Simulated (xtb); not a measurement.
Species: CN2, SMILES `[N]C#N` (charge 0, multiplicity 1; this singlet is an excited state, the ground state of NCN being a triplet).

Problem. Give a relaxed geometry from xtb with GFN2-xTB.

Solution. The relaxation ends at an essentially linear N–C–N with two equal bonds (the atoms follow the SMILES).
Cartesian coordinates (Å) in one orientation:
```xyz
3

N      1.196     0.157     0.000
C     -0.001     0.004     0.000
N     -1.196    -0.161     0.000
```
